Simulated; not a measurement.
Start from `COB(N)[SiH3]` and change one element to get `C[O][Al]([NH2])[SiH3]`.

PBE0-D4/def2-TZVP geometries, multiplicity 1. Each molecule was computed in one conformer, which needn't be the lowest.

| property | `COB(N)[SiH3]` |
| --- | --- |
| HOMO–LUMO gap (PBE0/def2-TZVPP) / eV | 7.85 |
| HOMO–LUMO gap (PBE/def2-TZVPP) / eV | 5.54 |
| LUMO energy (ωB97M-V/def2-TZVPP) / eV | 2.05 |
| size of the dipole moment (PBE/def2-TZVPP) / D | 1.13 |
| HOMO–LUMO gap (ωB97M-V/def2-TZVPP) / eV | 12.07 |
| LUMO energy (PBE0/def2-TZVPP) / eV | 0.18 |

(1) Give the same properties after the change, and the shifts. (Estimate.)

Results:

(1) Computed: 
```tsv
property	`C[O][Al]([NH2])[SiH3]`	shift
HOMO–LUMO gap (PBE0/def2-TZVPP) / eV	6.77	-1.08
HOMO–LUMO gap (PBE/def2-TZVPP) / eV	4.62	-0.92
LUMO energy (ωB97M-V/def2-TZVPP) / eV	1.06	-0.99
size of the dipole moment (PBE/def2-TZVPP) / D	0.74	-0.39
HOMO–LUMO gap (ωB97M-V/def2-TZVPP) / eV	10.70	-1.37
LUMO energy (PBE0/def2-TZVPP) / eV	-0.61	-0.79
```

With PBE0 the HOMO rises by 0.29 eV and the LUMO falls by 0.79 eV, so the gap narrows by about 1.08 eV. PBE moves the HOMO by 0.28 eV and ωB97M-V by 0.39 eV. Dipoles are sizes alone; their direction can turn.

Positive LUMOs are unbound, so they and the gaps depend on the basis.

Wall times of runs on species here (13 atoms): PBE0-D4/def2-TZVPP single point (2 runs), 1.9 to 4.1 s each; wB97M-V/def2-TZVPP single point (2 runs), 6 to 15 s each; PBE0-D4/def2-TZVP relaxation (2 runs), 20 s to 2 min each. They ran on 4 threads of Arm Neoverse V1 or Intel Xeon 6975P-C. The hosts were shared, and the program was a development build.
